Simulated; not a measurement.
Ionisation ladder of xenon, from Xe I to Xe XXII. Each ion is in the ground configuration listed by NIST, and IE = E(next ion) - E(this ion). Calculated with a radial shooting solver on a logarithmic mesh with Libxc functionals: scalar-relativistic Kohn-Sham, PBE, spin-unpolarised, spherical densities, point nucleus.

| species | configuration | E (hartree) | IE, Delta-SCF (eV) | <r> HOMO (bohr) | IE, NIST (eV) | kind | error (eV) |
|---|---|---|---|---|---|---|---|
| Xe I | [Xe] | -7447.30127 | 12.537 | 2.31 | 12.130 | exp. | +0.407 |
| Xe II | [Kr] 4d10 5s2 5p5 | -7446.84053 | 21.751 | 2.19 | 20.975 | semi-emp. | +0.776 |
| Xe III | [Kr] 4d10 5s2 5p4 | -7446.04120 | 31.723 | 2.09 | 31.05 | semi-emp. | +0.673 |
| Xe IV | [Kr] 4d10 5s2 5p3 | -7444.87539 | 42.316 | 2.01 | 42.2 | exp. | +0.116 |
| Xe V | [Kr] 4d10 5s2 5p2 | -7443.32032 | 53.428 | 1.94 | 54.1 | semi-emp. | -0.672 |
| Xe VI | [Kr] 4d10 5s2 5p1 | -7441.35689 | 64.984 | 1.88 | 66.70 | exp. | -1.719 |
| Xe VII | [Kr] 4d10 5s2 | -7438.96876 | 92.902 | 1.64 | 91.6 | semi-emp. | +1.302 |
| Xe VIII | [Kr] 4d10 5s1 | -7435.55469 | 106.67 | 1.60 | 105.98 | exp. | +0.7 |
| Xe IX | [Kr] 4d10 | -7431.63452 | 180.13 | 0.851 | 179.8 | exp. | +0.3 |
| Xe X | [Kr] 4d9 | -7425.01471 | 205.35 | 0.834 | 202 | theory | +3.4 |
| Xe XI | [Kr] 4d8 | -7417.46821 | 231.37 | 0.818 | 229.0 | semi-emp. | +2.3 |
| Xe XII | [Kr] 4d7 | -7408.96561 | 258.15 | 0.802 | 255 | theory | +3.2 |
| Xe XIII | [Kr] 4d6 | -7399.47868 | 285.68 | 0.788 | 281 | theory | +4.7 |
| Xe XIV | [Kr] 4d5 | -7388.98028 | 313.91 | 0.775 | 314 | theory | -0.1 |
| Xe XV | [Kr] 4d4 | -7377.44414 | 342.84 | 0.762 | 343 | theory | -0.2 |
| Xe XVI | [Kr] 4d3 | -7364.84483 | 372.45 | 0.750 | 374 | theory | -1.6 |
| Xe XVII | [Kr] 4d2 | -7351.15771 | 402.70 | 0.738 | 404 | theory | -1.3 |
| Xe XVIII | [Kr] 4d1 | -7336.35887 | 433.58 | 0.727 | 434 | theory | -0.4 |
| Xe XIX | [Kr] | -7320.42515 | 556.55 | 0.687 | 549 | theory | +7.5 |
| Xe XX | [Ar] 3d10 4s2 4p5 | -7299.97235 | 589.65 | 0.680 | 582 | theory | +7.7 |
| Xe XXI | [Ar] 3d10 4s2 4p4 | -7278.30308 | 623.12 | 0.673 | 616 | theory | +7.1 |
| Xe XXII | [Ar] 3d10 4s2 4p3 | -7255.40366 | 656.93 | 0.666 | 650 | theory | +6.9 |

Reference values: NIST Atomic Spectra Database (exp. = measured, semi-emp. = semi-empirical, theory = theoretical value adopted there). Errors are taken from the NIST values before rounding. The ionisation energy per charge of the ion left behind rises most, in proportion, at Xe IX ([Kr] 4d10), from 13.334 to 20.015 eV. Against the entries that are not theoretical the mean signed error is +0.9 % and the largest +3.7 %. Spin polarisation and multiplet splitting are left out, so open shells lie too high by an amount that depends on their filling. Spin-orbit splitting is averaged out at the scalar-relativistic level.

Beside tabulated values, note that spin-unpolarised runs miss the spin-polarisation part of the exchange energy of open shells.

Run times: 23 timed runs behind this needed 0.09 to 0.12 s of wall time each (median 0.1 s), on one thread (processor not recorded).
